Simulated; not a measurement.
The multiplicity was assumed; other spin states weren't computed. def2 core potentials replace the inner electrons of Pt. The geometry has D4h symmetry (within 0.05 Å) and had no frequency check at the DFT level, so a distortion to lower symmetry isn't ruled out.

B3LYP has the VWN-RPA correlation part, as in Gaussian. 

**Pt phthalocyanine (charge 0, multiplicity 1)**

The numbers are results of B3LYP-D3(BJ)/def2-SVP // PBE-D3(BJ)/def2-SVP, not measurements.

| Item | Value |
|---|---|
| HOMO | -5.32 eV |
| dipole moment | 0.00 D |
| LUMO | -2.99 eV |
| HOMO–LUMO gap | 2.33 eV |
| vertical ionisation energy (Delta-SCF) | 6.37 eV |
| vertical electron affinity (Delta-SCF) | 1.89 eV |
| charge on the central atom (Mulliken) | 0.60 e |
| total energy | -1785.6236 Ha |

Bonded distances (Å): Pt1–N2 1.998, Pt1–N16 1.998, Pt1–N30 1.998, Pt1–N44 1.998, N2–C4 1.385, N2–C5 1.385, N3–C4 1.327, N3–C19 1.327, C4–C6 1.463, C5–C7 1.463, C5–N45 1.327, C6–C7 1.418, C6–C8 1.402, C7–C9 1.402, C8–C10 1.404, C8–H12 1.100, C9–C11 1.404, C9–H13 1.100, C10–C11 1.414, C10–H14 1.101, C11–H15 1.101, N16–C18 1.385, N16–C19 1.385, N17–C18 1.327, N17–C33 1.327, C18–C20 1.463, C19–C21 1.463, C20–C21 1.418, C20–C22 1.402, C21–C23 1.402, C22–C24 1.404, C22–H26 1.100, C23–C25 1.404, C23–H27 1.100, C24–C25 1.414, C24–H28 1.101, C25–H29 1.101, N30–C32 1.385, N30–C33 1.385, N31–C32 1.327, N31–C47 1.327, C32–C34 1.463, C33–C35 1.463, C34–C35 1.418, C34–C36 1.402, C35–C37 1.402, C36–C38 1.404, C36–H40 1.100, C37–C39 1.404, C37–H41 1.100, C38–C39 1.414, C38–H42 1.101, C39–H43 1.101, N44–C46 1.385, N44–C47 1.385, N45–C46 1.327, C46–C48 1.463, C47–C49 1.463, C48–C49 1.418, C48–C50 1.402, C49–C51 1.402, C50–C52 1.404, C50–H54 1.100, C51–C53 1.404, C51–H55 1.100, C52–C53 1.414, C52–H56 1.101, C53–H57 1.101. Angles (°): N2–Pt1–N16 90.0, N2–Pt1–N30 180.0, N2–Pt1–N44 90.0, N16–Pt1–N30 90.0, N16–Pt1–N44 180.0, N30–Pt1–N44 90.0, Pt1–N2–C4 125.1, Pt1–N2–C5 125.1, C4–N2–C5 109.8, C4–N3–C19 124.7, N2–C4–N3 127.5, N2–C4–C6 108.3, N3–C4–C6 124.2, N2–C5–C7 108.3, N2–C5–N45 127.5, C7–C5–N45 124.2, C4–C6–C7 106.8, C4–C6–C8 132.0, C7–C6–C8 121.1, C5–C7–C6 106.8, C5–C7–C9 132.0, C6–C7–C9 121.1, C6–C8–C10 117.7, C6–C8–H12 120.4, C10–C8–H12 121.9, C7–C9–C11 117.7, C7–C9–H13 120.4, C11–C9–H13 121.9, C8–C10–C11 121.2, C8–C10–H14 119.6, C11–C10–H14 119.2, C9–C11–C10 121.2, C9–C11–H15 119.6, C10–C11–H15 119.2, Pt1–N16–C18 125.1, Pt1–N16–C19 125.1, C18–N16–C19 109.8, C18–N17–C33 124.7, N16–C18–N17 127.5, N16–C18–C20 108.3, N17–C18–C20 124.2, N3–C19–N16 127.5, N3–C19–C21 124.2, N16–C19–C21 108.3, C18–C20–C21 106.8, C18–C20–C22 132.0, C21–C20–C22 121.1, C19–C21–C20 106.8, C19–C21–C23 132.0, C20–C21–C23 121.1, C20–C22–C24 117.7, C20–C22–H26 120.4, C24–C22–H26 121.9, C21–C23–C25 117.7, C21–C23–H27 120.4, C25–C23–H27 121.9, C22–C24–C25 121.2, C22–C24–H28 119.6, C25–C24–H28 119.2, C23–C25–C24 121.2, C23–C25–H29 119.6, C24–C25–H29 119.2, Pt1–N30–C32 125.1, Pt1–N30–C33 125.1, C32–N30–C33 109.8, C32–N31–C47 124.7, N30–C32–N31 127.5, N30–C32–C34 108.3, N31–C32–C34 124.2, N17–C33–N30 127.5, N17–C33–C35 124.2, N30–C33–C35 108.3, C32–C34–C35 106.9, C32–C34–C36 132.0, C35–C34–C36 121.1, C33–C35–C34 106.8, C33–C35–C37 132.0, C34–C35–C37 121.1, C34–C36–C38 117.7, C34–C36–H40 120.4, C38–C36–H40 121.9, C35–C37–C39 117.7, C35–C37–H41 120.4, C39–C37–H41 121.9, C36–C38–C39 121.2, C36–C38–H42 119.6, C39–C38–H42 119.2, C37–C39–C38 121.2, C37–C39–H43 119.6, C38–C39–H43 119.2, Pt1–N44–C46 125.1, Pt1–N44–C47 125.1, C46–N44–C47 109.8, C5–N45–C46 124.7, N44–C46–N45 127.5, N44–C46–C48 108.3, N45–C46–C48 124.2, N31–C47–N44 127.5, N31–C47–C49 124.2, N44–C47–C49 108.3, C46–C48–C49 106.8, C46–C48–C50 132.0, C49–C48–C50 121.1, C47–C49–C48 106.8, C47–C49–C51 132.0, C48–C49–C51 121.1, C48–C50–C52 117.7, C48–C50–H54 120.4, C52–C50–H54 121.9, C49–C51–C53 117.7, C49–C51–H55 120.4, C53–C51–H55 121.9, C50–C52–C53 121.2, C50–C52–H56 119.6, C53–C52–H56 119.2, C51–C53–C52 121.2, C51–C53–H57 119.6, C52–C53–H57 119.2.
Charge 0, spin multiplicity 1.
